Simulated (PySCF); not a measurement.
Stepwise substitution at one centre (B N(CH3)2-H). All species are isolated molecules in the gas phase. One relaxed conformer stands for each flexible species; it need not be the lowest. Strings in code marks are SMILES.

The T1 excitation (TDA) from two functionals at the same geometries (PBE0-D4/def2-SVP), both in PySCF: PBE-D3(BJ)/def2-TZVP and PBE0-D4/def2-TZVP. Excitations are Tamm–Dancoff values on a coarser integration grid. The basis has no diffuse functions, so Rydberg states are missing or too high.

```
species                                                                                    PBE0-D4/def2-TZVP (eV)
-----------------------------------------------------------------------------------------  ----------------------
0 of 3 N(CH3)2 replaced by H (`CN(B(N(C)C)N(C)C)C`)                                                          5.47
1 of 3 N(CH3)2 replaced by H (`CN(C)BN(C)C` (C–N–B–N torsion -16°, N–B–N–C torsion -16°))                    5.09
2 of 3 N(CH3)2 replaced by H (`BN(C)C` (H–B–N–C torsion 0°))                                                 5.00
```

### Question
What does PBE-D3(BJ)/def2-TZVP give for each?

### Answer

- 0 of 3 N(CH3)2 replaced by H (`CN(B(N(C)C)N(C)C)C`): 4.60
- 1 of 3 N(CH3)2 replaced by H (`CN(C)BN(C)C` (C–N–B–N torsion -16°, N–B–N–C torsion -16°)): 4.66
- 2 of 3 N(CH3)2 replaced by H (`BN(C)C` (H–B–N–C torsion 0°)): 4.74
Over these rows, drawn at random from the members with no instability flagged (it was tested for open shells, ions and some series alone), PBE minus PBE0-D4: mean -0.52 eV, from -0.87 eV to -0.26 eV.
